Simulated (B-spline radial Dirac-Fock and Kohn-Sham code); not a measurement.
Satellites and hypersatellites of the K lines of Cm³⁺

System: curium as Cm³⁺, [Rn] 5f7, inside a Watson sphere of charge -3 and radius 2.7 Å (a model of the Madelung potential; inside it an electron's potential energy is raised by 16.0 eV).

These are calculated numbers from a radial finite-basis atomic code; the model is relaxed Dirac-Fock hole states (ΔSCF) with Breit and QED corrections and a finite nucleus. Each two-hole energy is an average over J within one jj subconfiguration, not an observable level; in light atoms, where LS coupling holds, the j-resolved values are not observed lines, and for a K spectator the Kα1 hypersatellite is nearly forbidden. Correlation energy is missing from these numbers.

Lines without a spectator: Kα2 (K-L2) 104577.5 eV, Kα1 (K-L3) 109259.9 eV, Kβ3 (K-M2) 122282.9 eV, Kβ1 (K-M3) 123382.9 eV. Shifts in eV with one spectator hole (a dash: not computed, or left out as unreliable):

| spectator hole | Kα2 | Kα1 | Kβ3 | Kβ1 |
| --- | --- | --- | --- | --- |
| K (1s) | +1515.5 | +1726.4 | +1992.4 | +2043.5 |
| L2 (2p1/2) | +219.7 | +325.5 | – | +547.9 |
| L3 (2p3/2) | +114.6 | +144.9 | +323.2 | – |
| M2 (3p1/2) | – | +57.1 | +94.0 | +113.2 |
| M3 (3p3/2) | +19.97 | – | +62.2 | +66.4 |
| M4 (3d3/2) | +5.47 | +3.56 | – | – |
| M5 (3d5/2) | -1.04 | +5.15 | – | – |
